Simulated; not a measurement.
Reactions of `[OH][SbH][SiH3]`.

Computed with an electronic-structure code on PBE0-D4/def2-TZVP structures; ΔE is electronic, products minus reactants. CBS: MP2 limit from def2 TZ/QZ plus the TZ coupled-cluster correction, frozen cores. This one scheme is used for every species, atoms too. Functionals use def2-TZVPP. B3LYP here is the variant with VWN-RPA as its local correlation; programs differ in this. No spin–orbit coupling; open shells (•) take unrestricted orbitals. Spin–orbit coupling would lower the free atoms: a little for O, Si. Elements past krypton have def2 core potentials. For Ge, Sb outer-core shells are correlated without core-valence functions, so the limit isn't a true one: a few kJ/mol of doubt a bond, and 10 to 20 or more in all where bonds break to atoms. Scalar relativity is left out up to krypton. One conformer a species, not always the lowest.

```csv
reaction,CCSD(T)/CBS(def2) (eV)
`[OH][SbH][SiH3]` → `[OH][SbH2]` + `[SiH2]`,?
`[OH][SbH][SiH3]` → 5 H• + O• + Sb• + Si•,23.17
`[OH][SbH][SiH3]` + `N[SiH3]` → `[OH][SbH][NH][SiH3]` + SiH₄,0.02
`[OH][SbH][SiH3]` + `[OH][Zn][O][SiH3]` → `[SiH3][O][Zn][O][SiH3]` + `[OH][SbH2]`,?
`[OH][SbH][SiH3]` + `S=[CH][GeH3]` → `[SiH3][C](=S)[GeH3]` + `[OH][SbH2]`,0.33
`[OH][SbH][SiH3]` + `CCBSC` → `CCBS[SiH3]` + `[CH3][SbH][OH]`,-0.65
`[OH][SbH][SiH3]` + NH₃ → `[NH2][SbH][OH]` + SiH₄,0.25
`[OH][SbH][SiH3]` + `BCB` → `BC(B)[SiH3]` + `[OH][SbH2]`,0.00
`[OH][SbH][SiH3]` + H₂ → `[SiH3][SbH2]` + H₂O,?
`[OH][SbH][SiH3]` + `[SiH3]S` → `[SiH3][S][SbH][SiH3]` + H₂O,-0.73
```

Q: Fill in the missing values. (An estimate is asked.)

A: The calculation gave: `[OH][SbH][SiH3]` → `[OH][SbH2]` + `[SiH2]`: +2.77 eV; `[OH][SbH][SiH3]` + `[OH][Zn][O][SiH3]` → `[SiH3][O][Zn][O][SiH3]` + `[OH][SbH2]`: -0.78 eV; `[OH][SbH][SiH3]` + H₂ → `[SiH3][SbH2]` + H₂O: -0.34 eV.

Largest T1 diagnostic: 0.016, for `[OH][Zn][O][SiH3]`.

Wall times of runs on species here (2 to 14 atoms): PBE0-D4/def2-TZVPP single point (22 runs), 0.05 to 5.5 s each on 2 to 4 threads, plus one NVIDIA H100 GPU for one of the runs; PBE0-D4/def2-TZVP vibrational analysis (19 runs), 0.15 s to 5.6 min each on 2 to 4 threads, plus one NVIDIA H100 GPU for one of the runs. They ran on various AMD EPYC and Arm Neoverse processors (where recorded). Some hosts and some GPUs were shared, and the program was a development build.
